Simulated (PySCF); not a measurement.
C6H13, charge +1, singlet, at a GFN2-xTB geometry (a state made from the parent by changing its charge); MP2/def2-SVP (PySCF).

The PySCF input:
```python
from pyscf import gto, scf, mp

mol = gto.M(
    atom='''
C    -2.94927901    0.26420603   -0.04407592
C    -1.71896567   -0.55657957   -0.41039254
C    -0.44462500   -0.04835749    0.00612175
C     0.72860557   -0.83729902    0.22493308
C     2.10030586   -0.22342099   -0.13200974
C     2.29487662    1.21418713    0.32233409
H    -3.15390196    0.16907799    1.01963996
H    -2.81384841    1.31732401   -0.27534581
H    -3.81794084   -0.09758623   -0.58543955
H    -1.84522700   -1.62507805   -0.20465902
H    -1.60809313   -0.50184246   -1.51500375
H    -0.36408382    1.02370447    0.17065270
H     0.72888414   -0.89740958    1.33245024
H     0.63450917   -1.86328353   -0.14143623
H     2.21079635   -0.28546585   -1.21649530
H     2.87125251   -0.85353746    0.31102804
H     1.66784948    1.90709255   -0.23283176
H     2.09655113    1.32644675    1.38563261
H     3.32774218    1.50414099    0.15034367
''',
    basis='def2-svp',
    charge=1,
    verbose=4,
)

mf = scf.RHF(mol)
mf.kernel()

pt = mp.MP2(mf)
pt.kernel()
print('E(MP2) = %.10f' % pt.e_tot)
```

Output, abridged:

```
PySCF version 2.14.0

[INPUT] verbose = 4
[INPUT] num. atoms = 19
[INPUT] num. electrons = 48
[INPUT] charge = 1
[INPUT] spin (= nelec alpha-beta = 2S) = 0
[INPUT] symmetry False subgroup None
[INPUT] Mole.unit = angstrom
[INPUT] Symbol           X                Y                Z      unit          X                Y                Z       unit  Magmom
[INPUT]  1 C     -2.949279010000   0.264206030000  -0.044075920000 AA   -5.573329593828   0.499277037159  -0.083291417488 Bohr   0.0
[INPUT]  2 C     -1.718965670000  -0.556579570000  -0.410392540000 AA   -3.248374333829  -1.051782953828  -0.775529504165 Bohr   0.0
[INPUT]  3 C     -0.444625000000  -0.048357490000   0.006121750000 AA   -0.840219478135  -0.091382412171   0.011568430903 Bohr   0.0
[INPUT]  4 C      0.728605570000  -0.837299020000   0.224933080000 AA    1.376864980133  -1.582265832167   0.425061917555 Bohr   0.0
[INPUT]  5 C      2.100305860000  -0.223420990000  -0.132009740000 AA    3.969002853219  -0.422204481579  -0.249462254375 Bohr   0.0
[INPUT]  6 C      2.294876620000   1.214187130000   0.322334090000 AA    4.336688301468   2.294481139672   0.609123150711 Bohr   0.0
[INPUT]  7 H     -3.153901960000   0.169077990000   1.019639960000 AA   -5.960010928129   0.319511094792   1.926840270062 Bohr   0.0
[INPUT]  8 H     -2.813848410000   1.317324010000  -0.275345810000 AA   -5.317402850943   2.489381596214  -0.520328170447 Bohr   0.0
[INPUT]  9 H     -3.817940840000  -0.097586230000  -0.585439550000 AA   -7.214862547392  -0.184411248229  -1.106320411989 Bohr   0.0
[INPUT] 10 H     -1.845227000000  -1.625078050000  -0.204659020000 AA   -3.486973667653  -3.070952445542  -0.386749496722 Bohr   0.0
[INPUT] 11 H     -1.608093130000  -0.501842460000  -1.515003750000 AA   -3.038855598495  -0.948344807078  -2.862942165189 Bohr   0.0
[INPUT] 12 H     -0.364083820000   1.023704470000   0.170652700000 AA   -0.688018706185   1.934521080793   0.322486865418 Bohr   0.0
[INPUT] 13 H      0.728884140000  -0.897409580000   1.332450240000 AA    1.377391401139  -1.695858327761   2.517966028211 Bohr   0.0
[INPUT] 14 H      0.634509170000  -1.863283530000  -0.141436230000 AA    1.199048554825  -3.521095564113  -0.267275738791 Bohr   0.0
[INPUT] 15 H      2.210796350000  -0.285465850000  -1.216495300000 AA    4.177799618688  -0.539452274416  -2.298842948821 Bohr   0.0
[INPUT] 16 H      2.871252510000  -0.853537460000   0.311028040000 AA    5.425880878370  -1.612952036457   0.587757812660 Bohr   0.0
[INPUT] 17 H      1.667849480000   1.907092550000  -0.232831760000 AA    3.151778734198   3.603882613698  -0.439988259500 Bohr   0.0
[INPUT] 18 H      2.096551130000   1.326446750000   1.385632610000 AA    3.961907441847   2.506621076319   2.618466142166 Bohr   0.0
[INPUT] 19 H      3.327742180000   1.504140990000   0.150343670000 AA    6.288521333363   2.842414523832   0.284108360862 Bohr   0.0

nuclear repulsion = 239.636787990361
number of shells = 75
number of NR pGTOs = 235
number of NR cGTOs = 149
basis = def2-svp
ecp = {}

******** <class 'pyscf.scf.hf.RHF'> ********
method = RHF
initial guess = minao
damping factor = 0
level_shift factor = 0
DIIS = <class 'pyscf.scf.diis.CDIIS'>
diis_start_cycle = 1
diis_space = 8
diis_damp = 0
SCF conv_tol = 1e-09
SCF conv_tol_grad = None
SCF max_cycles = 50
direct_scf = True
direct_scf_tol = 1e-13
Set gradient conv threshold to 3.16228e-05
Initial guess from minao.
init E= -235.610681272555
  HOMO = -0.339602229372125  LUMO = -0.0601694458011548  gap/eV = 7.60375
cycle= 1 E= -234.199463312997  delta_E= 1.41  |g|= 0.589  |ddm|= 3.88
  HOMO = -0.670497802232247  LUMO = -0.279487500107259  gap/eV = 10.63993
cycle= 2 E= -234.309172649467  delta_E= -0.11  |g|= 0.218  |ddm|= 1.05
  HOMO = -0.641490706480271  LUMO = -0.1582335383812  gap/eV = 13.15010
cycle= 3 E= -234.323175955009  delta_E= -0.014  |g|= 0.0618  |ddm|= 0.292
  HOMO = -0.643434641285219  LUMO = -0.165828261790925  gap/eV = 12.99633
cycle= 4 E= -234.324684988925  delta_E= -0.00151  |g|= 0.0103  |ddm|= 0.125
  HOMO = -0.645069660494407  LUMO = -0.165944657154239  gap/eV = 13.03766
cycle= 5 E= -234.324757310637  delta_E= -7.23e-05  |g|= 0.00488  |ddm|= 0.0188
  HOMO = -0.644946911948026  LUMO = -0.166071451366065  gap/eV = 13.03087
cycle= 6 E= -234.324772716523  delta_E= -1.54e-05  |g|= 0.00125  |ddm|= 0.0104
  HOMO = -0.645058614754399  LUMO = -0.165869510350799  gap/eV = 13.03940
cycle= 7 E= -234.324774282007  delta_E= -1.57e-06  |g|= 0.000259  |ddm|= 0.00387
  HOMO = -0.645029022579067  LUMO = -0.165856488480939  gap/eV = 13.03895
cycle= 8 E= -234.324774333105  delta_E= -5.11e-08  |g|= 6.26e-05  |ddm|= 0.000752
  HOMO = -0.64503688988238  LUMO = -0.165859709940265  gap/eV = 13.03908
cycle= 9 E= -234.324774335292  delta_E= -2.19e-09  |g|= 2.26e-05  |ddm|= 0.000129
  HOMO = -0.645033811115275  LUMO = -0.165860620459111  gap/eV = 13.03897
cycle= 10 E= -234.324774335677  delta_E= -3.84e-10  |g|= 8.62e-06  |ddm|= 4.82e-05
  HOMO = -0.645034664917384  LUMO = -0.165861147219378  gap/eV = 13.03898
Extra cycle  E= -234.324774335742  delta_E= -6.51e-11  |g|= 4.75e-06  |ddm|= 1.49e-05
converged SCF energy = -234.324774335742

******** <class 'pyscf.mp.mp2.RMP2'> ********
nocc = 24, nmo = 149
E(RMP2) = -235.172961326204  E_corr = -0.848186990462102
E(SCS-RMP2) = -235.177954531982  E_corr = -0.853180196240502
E_corr(same-spin) = -0.189974068054639
E_corr(oppo-spin) = -0.658212922407463
E(MP2) = -235.1729613262
```
